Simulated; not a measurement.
Isolated molecules relaxed with PBE0-D4/def2-TZVP; ΔE leaves out vibrations. CBS: MP2 limit from def2 TZ/QZ plus the TZ coupled-cluster correction, frozen cores. This one scheme is used for every species. DFT in def2-TZVPP. B3LYP here is the variant with VWN-RPA as its local correlation; programs differ in this. One conformer a species, not always the lowest.

Reaction (ligand exchange at the Al–N bond): `C[NH][Al]([OH])[OH]` + H–F → `[OH][Al]([OH])[F]` + CH₃NH₂

CCSD(T)/CBS gives -0.98 eV.

**Question.** Another level gave -0.97 eV. Which?
A. PBE-D4/def2-TZVPP
B. PBE/def2-TZVPP
C. HF/def2-TZVPP
D. B3LYP/def2-TZVPP

**Answer.** A. PBE-D4 -0.97, B3LYP -1.10, PBE -1.02, HF/def2-TZVPP -1.15 eV.

Largest T1 diagnostic among the species: 0.012.

The D4 term adds +0.08 eV with B3LYP and +0.04 eV with PBE0; it sums over pairs of atoms, weighted by their polarisabilities, and B3LYP, whose exchange is more repulsive, gets the larger term. In def2-TZVPP, CCSD(T) changes the Hartree–Fock value by +0.16 eV (the triples alone add +0.02 eV) and MP2 changes it by +0.16 eV.

CCSD(T)/CBS has its own doubt, a few kJ/mol and more with outer-core shells, so smaller differences from it don't rank the levels.

Wall-clock times of runs on species here (2 to 11 atoms): PBE-D4/def2-TZVPP single point (4 runs), 0.2 to 3.4 s each on 2 to 4 threads; PBE0-D4/def2-TZVP vibrational analysis (3 runs), 1.2 to 79 s each on 2 threads. The processor was Arm Neoverse V1 (where recorded). Some hosts were shared, so the times are rough. The program was a development build.
